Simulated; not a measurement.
Species: O2+. Configuration: [He] 2s2 2p1.5 3p0.5 (fractional occupations, a model configuration). Calculated with a radial shooting solver on a logarithmic mesh with Libxc functionals: scalar-relativistic Kohn-Sham, PBE, spin-polarised, spherical densities, finite nucleus; open shells are filled with parallel spins first; Fermi nuclear charge, rms radius 2.6991 fm.

Normalised radial functions P(r) = r R(r), r in bohr:

r	1s up	3p up
0.01613	0.6143	0.0018
0.0205	0.7538	0.0029
0.02586	0.9104	0.0045
0.03287	1.0940	0.0071
0.04146	1.2881	0.0109
0.0527	1.4971	0.0169
0.06646	1.6929	0.0254
0.08449	1.8670	0.0383
0.1066	1.9812	0.0561
0.1355	2.0125	0.0814
0.1708	1.9337	0.1138
0.2172	1.7280	0.1558
0.2739	1.4226	0.2031
0.3482	1.0413	0.2537
0.4391	0.6743	0.2953
0.5582	0.3631	0.3158
0.7039	0.1624	0.2943
0.8948	0.0539	0.2100
1.138	0.0127	0.0549
1.435	0.0021	-0.1483
1.824	0.0002	-0.3722
2.3	0.0000	-0.5422
2.924	0.0000	-0.6113
3.687	0.0000	-0.5405
4.687	0.0000	-0.3654
5.911	0.0000	-0.1875
7.515	0.0000	-0.0641
9.477	0.0000	-0.0143

1s up: eigenvalue -566.91 eV, 0 radial nodes, <r> = 0.199 bohr, 90 % of the charge inside 0.357 bohr. 3p up: eigenvalue -13.966 eV, 1 radial node at r = 1.22 bohr, <r> = 3.25 bohr, 90 % of the charge inside 4.84 bohr.

Run time: the run behind this needed 0.09 s (wall time) on one thread (processor not recorded).
